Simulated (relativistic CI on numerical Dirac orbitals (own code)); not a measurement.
**What each ingredient does to the levels of Og⁴⁸⁺**

Base calculation: Dirac-Coulomb-Breit CI, orbitals from a KLI potential per configuration, QED by a radiative potential, unscaled Slater integrals.

Configuration list (outside the closed core [Kr] 4d10 4f14): 5s²5p⁶5d², 5s²5p⁶5d5f, 5s²5p⁵5d³, 5s²5p⁶5d5g, 5s²5p⁶5d6s, 5s²5p⁵5d²5f, 5s5p⁶5d³, 5s²5p⁶5f6s, 5s²5p⁵5d²5g, 5s²5p⁶5d6p, 5s²5p⁶5f5g, 5s5p⁶5d²5f, 5s²5p⁵5d²6s, 5s²5p⁶5d6d, 5s5p⁶5d²5g, 5s²5p⁶5d6f, 5s²5p⁵5d²6p, 5s²5p⁶5d7s, 5s²5p⁶5d6g, 5s²5p⁶5d7p, 5s5p⁶5d5f6s, 5s²5p⁶5f², 5s²5p⁵5f³, 5s²5p⁶5g², 5s²5p⁵5f5g², 5s²5p⁶6s², 5s²5p⁵5f6s², 5p⁶5d⁴, 5p⁵5d⁵, 5p⁵5d⁴5f, 5s²5p⁶5g6s, 5s²5p⁵5f5g6s. Double excitations out of closed p, d and f shells are left out; levels of such configurations are missing from the list, as are those of other unlisted configurations, and high levels can miss mixing partners. These lack a partner that the ground configuration has and come out too high: 5s²5p⁵5d²5g, 5s5p⁶5d²5f, 5s²5p⁵5d²6s, 5s5p⁶5d²5g, 5s²5p⁵5d²6p.

Variants: (1) configuration mixing switched off; (2) one mean potential for all configurations. Shifts of the energy above 5s²5p⁶5d² ³F2, in cm⁻¹, for the lowest level and the first level of each name with at least 55 % of one term (blank where a level changes its place among those of its configuration and J or its character, or is not in the variant):

```json
{"Level": "5s²5p⁶5d² ³F2", "Base": "0", "Δ(1)": "0", "Δ(2)": "0"}
{"Level": "5s²5p⁶5d² ³P0", "Base": "67988", "Δ(1)": "+1877", "Δ(2)": "-7"}
{"Level": "5s²5p⁶5d² ³F3", "Base": "447283", "Δ(1)": "-530", "Δ(2)": "-25"}
{"Level": "5s²5p⁶5d² ³P1", "Base": "487495", "Δ(1)": "+1149", "Δ(2)": "-26"}
{"Level": "5s²5p⁶5d² ¹G4", "Base": "489595", "Δ(1)": "+1275", "Δ(2)": "-27"}
{"Level": "5s²5p⁶5d² ³F4", "Base": "918420", "Δ(1)": "-163", "Δ(2)": "-51"}
{"Level": "5s²5p⁶5d² ¹S0", "Base": "1013742", "Δ(1)": "-2106", "Δ(2)": "-52"}
{"Level": "5s²5p⁶5d5f ³H°4", "Base": "2346018", "Δ(1)": "-6320", "Δ(2)": "-1682"}
{"Level": "5s²5p⁵5d³ ³P°1", "Base": "2439911", "Δ(1)": "-19890", "Δ(2)": "-2285"}
{"Level": "5s²5p⁵5d³ ³I°7", "Base": "2446770", "Δ(1)": "-18087", "Δ(2)": "-2288"}
```

At this charge energies of transitions that change n are usually good to better than 1 %, and those within a shell (Δn = 0) to a few per cent.

Ionisation energy from the two ground configurations alone: base 1982.76 eV.

LS names give the leading component of a level, which can be under half, so a name can repeat, a term be missing and a line seem to break the LS rules.

Timing: 3 timed runs behind this took 8.9 to 12 s of wall time each, on one thread of Intel Xeon Platinum 8488C (Sapphire Rapids). The hosts were shared, so the times are rough.
